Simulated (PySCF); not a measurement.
**Unknown compound**

The spectra below were simulated for a compound C5H12OSi3.

¹H NMR (500 MHz, computed): δ 7.35 (m, 1H), 6.68 (m, 1H), 6.39 (m, 1H), 4.19 (s, 9H).

¹³C{¹H} NMR (computed): δ 160.5 (C), 144.8 (CH), 119.6 (CH), 112.4 (CH), -2.8 (C).

Gas phase, non-relativistic Hamiltonian, one conformer, rapidly exchanging positions averaged. Coordinates at the GFN2-xTB level; GIAO PBE0/pcSseg-1 shieldings; PySCF 2.14.

Referencing at the same level of theory: ¹H, ¹³C vs TMS.

Problem. Choose the structure that fits.
A. [SiH3]C([SiH3])([SiH3])c1ccco1
B. CC(=O)C1=C[SiH2]C1([SiH3])[SiH3]
C. C#C[SiH2][Si@H]1C[C@H](O[SiH3])C1

Solution. A. 

- The formula gives 3 degrees of unsaturation (1 ring in the answer).
- 5 carbon signals for 5 carbons: no two carbons are equivalent.
- Carbon types of the structure: 2 × C, 3 × CH, leaving 9 H on heteroatoms.
- δC 160.5: substituted aromatic carbon next to the ring oxygen.
- δC 144.8: aromatic CH next to the ring oxygen.
- δC 119.6, 112.4: aromatic CH.
- δC -2.8: fully substituted sp3 carbon bonded to 3 Si, on an aromatic ring; an electropositive neighbour leaves it electron-rich and shielded.
- δH 6.68, 6.39: hydrogen on an aromatic CH; aromatic region.

The others: CC(=O)C1=C[SiH2]C1([SiH3])[SiH3] has carbons computed at 200.3, 173.2, 143.3, 28.3, 11.1, with a different DEPT pattern; C#C[SiH2][Si@H]1C[C@H](O[SiH3])C1 would give 4 carbon signals, not 5.

Shifts are as computed. Against solution values, carbons near 30 ppm lie about +3 ppm off and those near 130 ppm about +5 ppm. Of 1211 compounds with measured shifts, 218 miss one by over three times the rms of a fit or turn the order of signals round; such compounds aren't used in these exercises. Multiplicities follow the n + 1 count of equivalent neighbours, as no J values were calculated; m marks all less simple cases, F and P coupling included.

Cost: 3 timed runs behind this (PBE0/pcSseg-1 NMR shielding; inputs of 21 atoms) took 63 s to 2.7 min of wall time each, on one thread of various Arm Neoverse and Intel Xeon processors. The hosts were shared, so the times are rough.
